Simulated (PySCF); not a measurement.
PySCF input:

```python
from pyscf import gto, scf, dft

mol = gto.M(
    atom='''
    Mg    1.21334304    0.34241078    0.22505461
    I    -0.36320996    1.75361716   -1.53487368
    I     0.08849078   -1.83114413    1.48391792
    ''',
    basis='def2-tzvpd',
    ecp='def2-tzvp',
    charge=-1,
    spin=1,
    verbose=4,
)

mf = dft.UKS(mol, xc='tpss').density_fit(auxbasis='def2-universal-jkfit')
mf.grids.level = 3
mf.conv_tol = 1e-9
mf.max_cycle = 100
mf.max_memory = 1500
mf.kernel()
if not mf.converged:
    mf = mf.newton()
    mf.kernel(mf.make_rdm1())
for _ in range(2):
    mo, _, stable, _ = mf.stability(return_status=True)
    if stable:
        break
    mf.kernel(mf.make_rdm1(mo, mf.mo_occ))
mf.analyze()
```

Problem. Predict the final energy.

Solution. -795.48564 Eh (TPSS/def2-TZVPD).
